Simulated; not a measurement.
Trial structure: [silanone]+ (intended: bonds Si1–O2, Si1–H3, Si1–H4), every atom displaced at random, sigma 0.30 A.

```xyz
4

Si    -0.5401    -0.1000     0.1134
O      0.0303     1.2217     0.0820
H     -0.9682    -1.0766    -0.0064
H      1.4780    -0.0451    -0.1890
```
Charge +1, spin multiplicity 2.

Level of theory: frozen-core CCSD(T)/def2-TZVP, unrestricted.

After 9 energy evaluations the energy has fallen by 494.4 kJ/mol and the intended bonds are there. Against the start: Newly counted as bonds: Si1–H4 (2.04 → 1.47 Å). The end point (C2v): minimum.

Final geometry:
```xyz
4

Si     0.0230    -0.0883    -0.0105
O     -0.3818     1.4640     0.1745
H     -1.0965    -1.0359     0.0466
H      1.4553    -0.3398    -0.2106
```

Another start of this set ends 173.3 kJ/mol lower at this level (bonds 1 H–O, 1 H–Si, 1 O–Si; Cs). At the end point <S²> of the reference = 0.76. Bonds are judged by distance (1.2 times the sum of covalent radii, 1.32 for bridging hydrogen, 1.5 where pieces are held stiffly; atoms across a flat four-ring of two O, N, S or halogen bridges, and doubly bridged s-block atoms, are not joined).
